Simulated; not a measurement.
Polarisability of neutral rubidium, [Kr] 5s1, at imaginary frequency. Calculated with a radial shooting solver on a logarithmic mesh with Libxc functionals: scalar-relativistic Kohn-Sham, LDA (Slater exchange, VWN5 correlation), spin-polarised, spherical densities, finite nucleus; open shells are filled with parallel spins first (spin-orbit coupling, left out, can overturn this in heavy ions); Fermi nuclear charge, rms radius 4.2036 fm. Response by self-consistent Sternheimer equations with the Hartree and adiabatic LDA kernel, the relativistic mass of each level held fixed and spin-orbit coupling left out.

| w (hartree) | alpha1(iw) (bohr^3) | alpha2(iw) (bohr^5) |
|---|---|---|
| 0.00266 | 279.0 | 7186 |
| 0.0143 | 265.8 | 6984 |
| 0.0360 | 210.9 | 6046 |
| 0.0697 | 128.3 | 4238 |
| 0.118 | 67.58 | 2451 |
| 0.186 | 36.16 | 1294 |
| 0.280 | 21.17 | 668.6 |
| 0.413 | 13.54 | 347.3 |
| 0.605 | 8.991 | 181.7 |
| 0.892 | 5.778 | 94.34 |
| 1.35 | 3.378 | 46.97 |
| 2.12 | 1.724 | 21.21 |
| 3.59 | 0.7535 | 8.038 |
| 6.94 | 0.2736 | 2.282 |
| 17.5 | 0.06538 | 0.3778 |

Static values: alpha1 = 279.5 bohr^3 (41.42 angstrom^3; uncoupled 326.7), alpha2 = 7193 bohr^5, alpha3 = 231800 bohr^7. C6 = 3882, C8 = 560500, triple-dipole C9 = 786100 atomic units. One-pole (London) frequency 4 C6 / (3 alpha1^2) = 0.066 hartree, against 0.094 for minus the highest occupied eigenvalue. Recommended static value: 319.8 bohr^3 (Schwerdtfeger and Nagle, 2023 table).

The run behind this took 1.9 s of wall time on one thread (processor not recorded).
